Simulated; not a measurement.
PBE against B3LYP (VWN5) for [GaH3(SiH3)]−, multiplicity 1. Each level is taken at its own relaxed geometries (where no basis is named, def2-TZVPD; correlated levels with the program's default frozen cores; DFT functionals carry a dispersion term only where D3 is named).

The structure compared is the lowest at B3LYP (VWN5) among those that both levels reach and that pass the checks made (modes over 15 cm⁻¹, clear bonding, no singlet with degenerate open orbitals and, where defined, T1 under 0.022 for singlets or 0.03 for open shells and <S²> within 0.1 of the pure value). Its geometry at B3LYP (VWN5):

```xyz
8

Ga    -1.3031     0.0001     0.0678
Si     1.1728     0.0000    -0.0610
H      1.8997     0.7531     1.0253
H      1.8461    -1.3488    -0.0049
H      1.7783     0.5955    -1.3076
H     -1.8030     1.5346    -0.0080
H     -1.7263    -0.6791     1.4712
H     -1.8643    -0.8550    -1.1828
```
Charge -1, spin multiplicity 1.

```tsv
quantity	PBE	B3LYP (VWN5)	MP2	PBE − B3LYP (VWN5)
C3v saddle (mode on H atoms) above the C3v minimum (kcal/mol)	0.8	0.8	-	0.0
mean Ga–H bond (Å)	1.618	1.616	1.603	+0.003
mean Si–Ga bond (Å)	2.467	2.479	2.453	-0.013
mean Si–H bond (Å)	1.521	1.508	1.504	+0.013
highest mode (cm⁻¹)	2027	2082	2155	-55
harmonic zero-point energy (kcal/mol)	25.75	26.49	27.40	-0.74
```

A dash: that level gave no like point that passes the checks.

Energy differences are electronic, without zero-point terms. The ab initio and DFT runs are restricted. MP2 started from a stationary point reached with B3LYP (VWN5)/def2-TZVPD. Only some starts were tried; other isomers or loose complexes may lie lower. Modes are matched by rank, not by symmetry. 

B3LYP (VWN5) is itself an approximate functional, so these are differences between two approximations. Differences are taken before rounding.
Bonds are judged by distance (1.2 times the sum of covalent radii, 1.32 for bridging hydrogen, 1.5 where pieces are held stiffly; atoms across a flat four-ring of two O, N, S or halogen bridges, and doubly bridged s-block atoms, are not joined).
